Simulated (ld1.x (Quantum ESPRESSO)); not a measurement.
# Logarithmic derivatives: praseodymium (Pr), RRKJ

Pr, norm-conserving RRKJ (Kleinman–Bylander form), made with ld1.x (Quantum ESPRESSO) 7.5 (LDA (PZ), scalar-relativistic). Core [Kr] 4d10, reference 4f3 5s2 5p6 5d0 6s1 6p0 (charge +1). Waves: 5s (bound): rc 2.40 bohr; 5p (bound): rc 2.30 bohr; 5d (bound, empty): rc 2.25 bohr; 4f (bound): rc 1.55 bohr. Local part: all-electron potential smoothed inside 1.70 bohr (lloc = -2). Core correction: Bessel-smoothed model core inside 1.15 bohr. rho0 = 0.02.

Occupied shells without a wave of their own: 6s. They enter only through the test configuration that unscreens the potential, and ld1.x also counts them in the model core charge.

The phase is arctan(r·u′/u) with u = r·R(r), unwrapped; energies in Ry, scanned from -5 to 5 Ry. A pole is an energy at which the radial function vanishes at the test radius. The pseudo phase is shifted by a multiple of π to meet the all-electron one at the reference energy, and phase errors are pseudo minus all-electron; the curves can meet again beyond the range given. Levels narrower than the energy grid can be missing from the lists of poles.

```csv
channel,radius (bohr),reference energy (Ry),"poles, all-electron","poles, pseudo",unbroken range about the reference energy with phases within 0.05 rad,phase error 1 Ry above the reference energy (rad)
s,2.60,-3.31,"-3.03, 4.72","-3.03, 2.66",below -0.5,-0.002
p,2.60,-2.02,-1.44,"-1.44, 4.87",below 0.9,-0.002
d,2.60,-0.56,1.03,1.00,below 3.1,-0.002
f,2.60,-0.54,"-0.40, 4.26","-0.40, 4.98",below 0.9,+0.018
```

ld1.x takes every shell without a wave as core, so the model core holds the 6s electrons as well and exchange and correlation see them twice. This cancels in the reference configuration, but the file is broken for other ones, and its errors say nothing about a proper core correction.

Phases in the d channel:

```csv
E (Ry),all-electron,pseudo
-5.00,1.379,1.379
-4.48,1.365,1.365
-3.96,1.348,1.347
-3.44,1.325,1.324
-2.92,1.293,1.292
-2.40,1.245,1.244
-1.88,1.162,1.161
-1.36,0.983,0.982
-0.84,0.389,0.388
-0.32,-0.906,-0.907
0.20,-1.359,-1.360
0.72,-1.516,-1.519
1.24,-1.602,-1.607
1.76,-1.667,-1.675
2.28,-1.729,-1.743
2.80,-1.804,-1.833
3.32,-1.921,-1.993
3.84,-2.162,-2.417
4.36,-2.859,-3.588
4.88,-3.912,-4.252
```

Run time: the run behind this needed 3.5 s of wall time on one thread (processor not recorded).
